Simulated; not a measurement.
Spin polarisation of the 4d2 shell in the niobium ion Nb3+. Start: [Kr] 4d(up 1, down 1); electrons of 4d are moved from spin down to spin up, other shells keep equal spins. All-electron calculation, scalar-relativistic Kohn-Sham, PBEsol, spin-polarised, spherical densities, point nucleus. Program: a radial shooting solver on a logarithmic mesh with Libxc functionals. Estimate the energy gained and the exchange splitting at a moment of 2 Bohr magnetons.

Answer. At moment 2 the spin-polarisation energy is -0.867 eV and the 4d exchange splitting 1.753 eV, that is 0.877 eV per Bohr magneton; E = -I m^2/4 would give I = 0.867 eV.

Two timed runs behind this needed 0.21 s of wall time each, on one thread (processor not recorded).
